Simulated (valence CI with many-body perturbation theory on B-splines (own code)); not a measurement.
Results of a calculation; reference values are marked as such.
# Mt³⁶⁺ in three bases

Level of theory: valence CI with perturbative core correlation (CI+MBPT): five valence electrons over a frozen Dirac-Fock core [Xe] 4f14, a basis of 7 s, 7 p, 8 d, 6 f, 4 g, 1 h functions for each j, with the one-electron correlation potential Σ1 (screened to all orders), the two-electron term Σ2, the three-electron term Σ3, Breit, model QED; selected single and double excitations, second order for the rest, scaled by the run's own slope (own B-spline code, finite nucleus).

The last digits are not significant, and no measured levels were compared; by estimate large intervals hold to a few tenths of a per cent, small ones and those within an open d or f shell to about a per cent. Among the levels kept, up to 280 cm⁻¹ of a level comes from second order outside the variational space, and about a tenth of that is noise between levels of different J, which matters for small intervals. Only levels of the ground parity were solved; by the run's estimate the other parity begins above the list, which can be wrong where configurations are misplaced.

The reference run has the lowest level (5d3/2^4 5d5/2) J=5/2 and an ionisation energy of 1235.76 eV. Its largest variational space holds 19999 state functions.

Levels are named by their leading jj configuration (3d3/2^4 stands for four electrons in 3d with j = 3/2), which in mixed levels can hold well under half, so a name can repeat and another be missing. Letters in brackets count levels of one name in rising energy.

Changed runs:
A. basis 6 s, 6 p, 5 d, 5 f, 1 g
B. basis 5 s, 5 p, 4 d, 4 f

Excitation energies of the reference run in cm⁻¹, and shifts in cm⁻¹:

```
                      Level  Reference      A      B
(5d3/2^3 5d5/2^2) J=5/2 [a]     233094   -305   -788
(5d3/2^3 5d5/2^2) J=7/2 [a]     261583   -207   +200
(5d3/2^3 5d5/2^2) J=3/2 [a]     265465   -135   +164
   (5d3/2^3 5d5/2^2) J=11/2     268896    -87   +265
    (5d3/2^3 5d5/2^2) J=9/2     279803   -156   +721
(5d3/2^3 5d5/2^2) J=5/2 [b]     288262    -78  +1155
    (5d3/2^3 5d5/2^2) J=1/2     297973   +3.8  +1349
(5d3/2^3 5d5/2^2) J=7/2 [b]     298363    -68  +1281
(5d3/2^3 5d5/2^2) J=3/2 [b]     342413   +123  +1978
(5d3/2^2 5d5/2^3) J=5/2 [a]     491685   -389   -813
(5d3/2^2 5d5/2^3) J=7/2 [a]     514377   -358   +7.1
   (5d3/2^2 5d5/2^3) J=11/2     519151   -246    +29
     Ionisation energy (eV)    1235.76  -0.08  -0.24
```

Run times: 3 timed runs behind this needed 64 s to 2.9 min of wall time each, on one thread of Arm Neoverse V1. The hosts were shared with other jobs.
